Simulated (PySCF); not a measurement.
At³⁺: interval between two levels

At³⁺ [Xe] 4f14 5d10 6s2 6p2 [3P2, M_J = 2] → At³⁺ [Xe] 4f14 5d10 6s1 6p2 7s1 [5P3, M_J = 3], as a difference of total energies. Computed with PySCF 2.14 in x2c-SVPall-2c with one added diffuse shell each of s, p type (8s12p7d2f, 93 functions), with the two-component X2C-1e Hamiltonian. Correlated levels: [Kr] 4d10 4f14 frozen; the 22 highest virtual spinors dropped. "Screened" scales the spin-orbit matrix elements by Boettger's factors to mimic the two-electron term; Breit and QED terms are absent.

```csv
method,interval between two levels (cm⁻¹)
GHF (spin-free),218490
GMP2 (spin-free),229530
GHF (screened spin-orbit),226720
GMP2 (screened spin-orbit),235000
```

The labels give the starting determinants; with spin-orbit coupling the two ends relaxed to ⟨J²⟩ = 6.01, ⟨L²⟩ = 4.25, ⟨S²⟩ = 1.22 and ⟨J²⟩ = 12.09, ⟨L²⟩ = 3.21, ⟨S²⟩ = 5.33.
